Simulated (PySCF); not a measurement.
The same groups moved round the core (thieno[3,2-b]thiophene methoxy+silyl). Isolated molecules, 0 K electronic values unless said otherwise. One relaxed conformer stands for each flexible species; it need not be the lowest. Strings in code marks are SMILES.

Method: M06-2X/def2-TZVP // PBE0-D3(BJ)/def2-SVP (PySCF 2.14.0). 

| species | HOMO–LUMO gap (eV) | S1 oscillator strength |
|---|---|---|
| `COc1c([SiH3])sc2ccsc12` (C–O–C–C torsion 177°) | 6.61 | 0.352 |
| `c1c2sc([SiH3])cc2sc1OC` (C–O–C–S torsion 0°) | 6.77 | 0.589 |
| `COc1csc2cc([SiH3])sc12` (C–O–C–C torsion 0°) | ___ | 0.296 |
| `s1c2c(c(OC)sc2cc1)[SiH3]` (C–O–C–S torsion 1°) | ___ | 0.329 |

Problem. Complete the blanks.

Solution. 
- `COc1csc2cc([SiH3])sc12` (C–O–C–C torsion 0°), HOMO–LUMO gap (eV): 6.76
- `s1c2c(c(OC)sc2cc1)[SiH3]` (C–O–C–S torsion 1°), HOMO–LUMO gap (eV): 7.04
